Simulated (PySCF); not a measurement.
A GIAO shielding run with PySCF (density fitting, non-relativistic, gas phase) on `Cl[Si@H]1OCCOCO1`, C$_{3}$H$_{7}$ClO$_{3}$Si:

```
$ OMP_NUM_THREADS=1 python probes_run.py task.json out

{"job": {"kind": "nmr", "xc": "PBE0", "basis": "pcSseg-1"}, "charge": 0, "multiplicity": 1}
Cl     3.346637    -0.090084     0.984958
Si     1.726435    -0.091973    -0.147280
O      0.844813    -1.332233     0.415865
C     -0.507720    -1.572452     0.154789
C     -1.344221    -0.297278     0.273304
O     -0.988711     0.638123    -0.732764
C     -0.223908     1.712975    -0.306014
O      1.036839     1.356372     0.149404
H      2.018475    -0.253770    -1.563993
H     -0.615416    -1.974587    -0.857885
H     -0.853745    -2.312560     0.881143
H     -2.401183    -0.542328     0.129827
H     -1.201622     0.139760     1.266804
H     -0.718199     2.263054     0.511691
H     -0.122888     2.364970    -1.181763
```

Hardware: 1 thread of an Arm Neoverse N1, shared host. The job also computes population analyses, field gradients, ring-centre shieldings.

Task: How large is the calculation?

Result: 80 electrons, 185 basis functions and 1008 auxiliary functions.

Task: How long does it take, and how much memory does it need?

Result: 67 s of wall time, with 14 SCF cycles and 4 response iterations; peak memory 0.83 GiB. Times on a shared host scatter by some tens of per cent.
